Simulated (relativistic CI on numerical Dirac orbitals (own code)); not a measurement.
# Line list: Electric-dipole lines, Cn12+

These numbers are calculated, not measured: Dirac-Coulomb-Breit CI, separate exchange-only KLI orbitals for each configuration, QED by a radiative potential, unscaled Slater integrals (own radial code, finite nucleus).

Configurations in the expansion (outside the closed core [Xe] 4f14 5d10): 5f¹⁴6s²6p⁶, 5f¹⁴6s²6p⁵6d, 5f¹⁴6s²6p⁵6f, 5f¹³6s²6p⁶6d, 5f¹⁴6s6p⁶6d, 5f¹⁴6s²6p⁵7s, 5f¹³6s²6p⁶5g, 5f¹³6s²6p⁶7s, 5f¹⁴6s²6p⁵6g, 5f¹⁴6s²6p⁵7p, 5f¹⁴6s6p⁶6f. Double excitations out of closed p, d and f shells are left out; levels of such configurations are missing from the list, as are those of other unlisted configurations, and high levels can miss mixing partners.

```csv
λ vac (Å),Lower,Upper,A (s⁻¹),log gf,S velocity/length
64.352,5f¹⁴6s²6p⁶ ¹S0 [1],5f¹³6s²6p⁶5g ¹P°1 [103],1.20e+13,1.35,0.57
114.32,5f¹⁴6s²6p⁶ ¹S0 [1],5f¹⁴6s²6p⁵6d ¹P°1 [35],6.25e+11,0.57,0.54
123.36,5f¹⁴6s²6p⁵6d ³P°0 [2],5f¹⁴6s6p⁶6d ³D1 [58],1.30e+11,-0.05,0.71
124.87,5f¹⁴6s²6p⁵6d ¹D°2 [7],5f¹⁴6s6p⁶6d ¹D2 [61],2.21e+11,0.41,0.82
125.39,5f¹⁴6s²6p⁵6d ³P°1 [3],5f¹⁴6s6p⁶6d ³D1 [58],2.42e+11,0.23,0.78
125.82,5f¹⁴6s²6p⁵6f ³G5 [47],5f¹⁴6s6p⁶6f ³F°4 [106],3.33e+11,0.85,0.76
126.25,5f¹⁴6s²6p⁵6f ³G4 [46],5f¹⁴6s6p⁶6f ³F°3 [104],3.44e+11,0.76,0.78
126.76,5f¹⁴6s²6p⁵6d ³F°4 [6],5f¹⁴6s6p⁶6d ³D3 [60],3.10e+11,0.72,0.94
126.98,5f¹⁴6s²6p⁵6d ³F°3 [4],5f¹⁴6s6p⁶6d ³D2 [59],3.61e+11,0.64,0.91
127.38,5f¹⁴6s²6p⁵6d ³D°3 [8],5f¹⁴6s6p⁶6d ¹D2 [61],1.63e+11,0.30,0.90
127.59,5f¹⁴6s²6p⁵6d ³D°2 [5],5f¹⁴6s6p⁶6d ³D2 [59],1.47e+11,0.25,0.82
127.71,5f¹⁴6s²6p⁵6d ³D°2 [5],5f¹⁴6s6p⁶6d ³D1 [58],2.16e+11,0.20,0.88
130.57,5f¹⁴6s²6p⁵6d ³D°3 [8],5f¹⁴6s6p⁶6d ³D3 [60],1.47e+11,0.42,0.85
134.06,5f¹⁴6s²6p⁵6d ¹P°1 [9],5f¹⁴6s6p⁶6d ¹D2 [61],1.36e+11,0.26,0.91
135.55,5f¹⁴6s²6p⁶ ¹S0 [1],5f¹³6s²6p⁶6d ¹P°1 [25],2.44e+11,0.30,0.55
157.20,5f¹⁴6s²6p⁶ ¹S0 [1],5f¹⁴6s²6p⁵7s ¹P°1 [11],1.25e+11,0.14,0.68
192.76,5f¹⁴6s²6p⁶ ¹S0 [1],5f¹⁴6s²6p⁵6d ¹P°1 [9],1.72e+11,0.46,0.34
195.26,5f¹⁴6s²6p⁵6d ³P°0 [2],5f¹⁴6s²6p⁵6f ³D1 [44],7.46e+10,0.11,0.85
195.78,5f¹⁴6s²6p⁵6d ³F°2 [34],5f¹⁴6s²6p⁵6f ³G3 [89],1.64e+11,0.82,0.95
196.87,5f¹⁴6s²6p⁵6d ³P°1 [3],5f¹⁴6s²6p⁵6f ³D2 [45],8.70e+10,0.40,0.87
197.00,5f¹⁴6s²6p⁵6d ³D°2 [5],5f¹⁴6s²6p⁵6f ¹F3 [51],3.49e+10,0.15,0.97
197.02,5f¹⁴6s²6p⁵6d ³F°3 [4],5f¹⁴6s²6p⁵6f ³F3 [49],2.68e+10,0.04,0.79
197.48,5f¹⁴6s6p⁶6d ³D2 [59],5f¹⁴6s6p⁶6f ³F°3 [104],1.51e+11,0.79,0.92
198.48,5f¹⁴6s²6p⁵6d ³D°2 [5],5f¹⁴6s²6p⁵6f ³F3 [49],9.07e+10,0.57,0.94
199.28,5f¹⁴6s²6p⁵6d ³F°3 [4],5f¹⁴6s²6p⁵6f ³G4 [46],1.57e+11,0.93,0.99
200.39,5f¹⁴6s²6p⁵6d ³P°1 [3],5f¹⁴6s²6p⁵6f ³D1 [44],6.67e+10,0.08,0.82
202.65,5f¹⁴6s²6p⁵6d ³D°2 [5],5f¹⁴6s²6p⁵6f ³D2 [45],4.54e+10,0.15,0.81
206.63,5f¹⁴6s²6p⁵6d ³F°4 [6],5f¹⁴6s²6p⁵6f ³F4 [52],1.95e+10,0.05,0.71
207.32,5f¹⁴6s²6p⁵6d ¹P°1 [35],5f¹⁴6s²6p⁵6f ³F2 [93],1.38e+11,0.65,0.97
209.44,5f¹⁴6s²6p⁵6d ³P°2 [40],5f¹⁴6s²6p⁵6f ³D3 [96],1.81e+11,0.92,0.82
209.72,5f¹⁴6s6p⁶6d ³D3 [60],5f¹⁴6s6p⁶6f ³F°4 [106],1.38e+11,0.91,0.88
212.35,5f¹⁴6s²6p⁵6d ³F°4 [6],5f¹⁴6s²6p⁵6f ³G5 [47],1.54e+11,1.06,0.96
212.43,5f¹⁴6s²6p⁵6d ¹D°2 [7],5f¹⁴6s²6p⁵6f ¹F3 [51],1.05e+11,0.70,0.90
213.65,5f¹⁴6s²6p⁵6d ³F°3 [41],5f¹⁴6s²6p⁵6f ³G4 [94],1.50e+11,0.96,0.94
216.82,5f¹⁴6s6p⁶6d ¹D2 [61],5f¹⁴6s6p⁶6f ¹F°3 [107],1.52e+11,0.87,0.92
216.94,5f¹⁴6s²6p⁵6d ³D°3 [8],5f¹⁴6s²6p⁵6f ³F4 [52],1.32e+11,0.92,0.95
234.50,5f¹⁴6s²6p⁵6d ³F°4 [6],5f¹⁴6s²6p⁵7p ³D3 [38],4.54e+10,0.42,0.86
234.88,5f¹⁴6s²6p⁵6d ¹P°1 [9],5f¹⁴6s²6p⁵6f ¹D2 [53],8.55e+10,0.55,1.09
242.60,5f¹⁴6s²6p⁵6d ³D°3 [8],5f¹⁴6s²6p⁵7p ³P2 [42],3.63e+10,0.20,0.92
261.46,5f¹⁴6s²6p⁵6f ³F4 [52],5f¹⁴6s²6p⁵6g ³G°5 [86],5.02e+10,0.75,0.96
299.46,5f¹⁴6s²6p⁵6d ³F°3 [4],5f¹⁴6s²6p⁵7p ³D2 [29],3.26e+10,0.34,0.84
375.02,5f¹⁴6s²6p⁵7s ³P°2 [10],5f¹⁴6s²6p⁵7p ³P2 [42],1.72e+10,0.26,0.94
387.78,5f¹⁴6s²6p⁵7s ³P°2 [10],5f¹⁴6s²6p⁵7p ³D3 [38],2.81e+10,0.65,0.97
391.04,5f¹⁴6s²6p⁵7s ¹P°1 [11],5f¹⁴6s²6p⁵7p ³P2 [42],1.44e+10,0.22,1.04
403.97,5f¹⁴6s²6p⁵7s ¹P°1 [11],5f¹⁴6s²6p⁵7p ¹P1 [39],2.10e+10,0.19,0.99
```

Terms are leading LS components. Brackets give the number of a level in order of energy, since labels repeat. The list gives strong lines, with weight on those to low levels. Levels whose partners in the same complex of configurations lie outside the list can be far off, and so can their lines. Rates are taken at the computed energies, electric ones in the length gauge. A velocity-to-length ratio far from 1 marks an uncertain rate.

At this charge transitions that keep the count of f electrons are usually good to a few per cent. Levels and lines within the n = 5 or 6 shells can be off by up to 10 % or somewhat more, and those that change n by about 2 %, since core polarisation is missing. Levels that differ in their count of f electrons can be misplaced by several ten thousand cm⁻¹, since the correlation energy of f electrons is missing or only estimated; rates across such gaps can be off by orders of magnitude.

LS names give the leading component of a level, which can be under half, so a name can repeat, a term be missing and a line seem to break the LS rules.

Cost: the run behind this took 2.2 s (wall time) on one thread of Arm Neoverse N1. The host was shared, so the time is rough.
